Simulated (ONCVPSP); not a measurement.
**Scattering properties, ONCV potential for Ga**

```
Element                 : Ga
Generator               : ONCVPSP 4.0.1
Type                    : optimised norm-conserving Vanderbilt (ONCV)
Functional              : PBE
Relativity              : scalar-relativistic
Frozen core             : [Ne]
Valence charge          : 21
Reference configuration : 3s2 3p6 3d10 (charge +3)
Partial waves           : 3s: rc 0.75 bohr, ncon 3, nbas 7, qcut 7.4 1/bohr, 2 projectors, debl 2.2 Ha; 3p: rc 0.75 bohr, ncon 4, nbas 7, qcut 12.4 1/bohr, 2 projectors, debl 1.5 Ha; 3d: rc 1.10 bohr, ncon 4, nbas 8, qcut 16.1 1/bohr, 1 projector
Local potential         : polynomial inside 0.60 bohr (lpopt 5, dvloc0 3 Ha)
Core correction         : Teter function, fcfact 5.5, rcfact 1.65
```

In the s channel the program set the typed energies aside and used -6.680, 0.250 Ha. In the p channel the program set the typed energies aside and used -4.869, 0.250 Ha.

The phase is arctan(r·R′/R) of the radial function R(r), unwrapped; energies in Ha, scanned from -8 to 5 Ha. A pole is an energy at which the radial function vanishes at the test radius. The pseudo phase is shifted by a multiple of π to meet the all-electron one at the reference energy, and phase errors are pseudo minus all-electron; the curves can meet again beyond the range given. Levels narrower than the energy grid can be missing from the lists of poles.

```
channel  radius (bohr)  reference energy (Ha)  poles, all-electron  poles, pseudo  unbroken range about the reference energy with phases within 0.05 rad  phase error 1 Ha above the reference energy (rad)
      s           0.76                  -6.68                 0.07           0.07                                                        the whole range                                             +0.000
      p           0.76                  -4.87                 1.60           1.60                                                        the whole range                                             +0.000
      d           1.12                  -1.93                -0.78          -0.75                                                              below 1.6                                             +0.004
```

Phases in the s channel:

```
E (Ha)  all-electron  pseudo
 -7.96        -0.938  -0.937
 -7.24        -1.075  -1.074
 -6.52        -1.179  -1.179
 -5.80        -1.260  -1.259
 -5.08        -1.324  -1.324
 -4.36        -1.376  -1.376
 -3.64        -1.420  -1.420
 -2.92        -1.457  -1.457
 -2.20        -1.489  -1.489
 -1.48        -1.518  -1.518
 -0.76        -1.544  -1.544
 -0.04        -1.567  -1.567
  0.68        -1.589  -1.589
  1.40        -1.610  -1.610
  2.12        -1.630  -1.630
  2.84        -1.649  -1.649
  3.56        -1.668  -1.668
  4.28        -1.688  -1.688
  5.00        -1.707  -1.708
```

Time and hardware: the ONCVPSP run behind this took 5.9 s (wall time) on one thread (processor not recorded).
